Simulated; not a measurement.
Task: The mean radii <r> (bohr) of the occupied orbitals of an atom or ion are listed with their occupations. Method: Dirac Kohn-Sham, exchange-only PBE, spin-unpolarised, spherical densities, finite nucleus; Fermi nuclear charge, rms radius of each element as measured or else 0.836 A^(1/3) + 0.57 fm; computed with a radial shooting solver on a logarithmic mesh with Libxc functionals.

orbital  occ.      <r>
1s1/2       2  0.01554
2s1/2       2  0.06468
2p1/2       2  0.05291
2p3/2       4  0.06207
3s1/2       2   0.1681
3p1/2       2   0.1586
3p3/2       4   0.1753
3d3/2       4   0.1520
3d5/2       6   0.1570
4s1/2       2   0.3692
4p1/2       2   0.3694
4p3/2       4   0.4038
4d3/2       4   0.4054
4d5/2       6   0.4162
4f5/2       6   0.4179
4f7/2       8   0.4234
5s1/2       2   0.7706
5p1/2       2   0.8020
5p3/2       4   0.8637

Name the element and its charge. Open shells, if any, fill j = l - 1/2 first.

Result: Z = 84, polonium, charge +16: Po16+ in [Xe] 4f14. The 1s radius gives Z: for a bare nucleus <r> = (2 gamma + 1)/(2Z) with gamma = sqrt(1 - (Z/c)^2), 0.01536 bohr for Z = 84, and screening makes it slightly larger (0.01554 here). The occupations add up to 68, and the charge is Z minus that.

The calculation behind this took 0.12 s of wall time on one thread (processor not recorded).
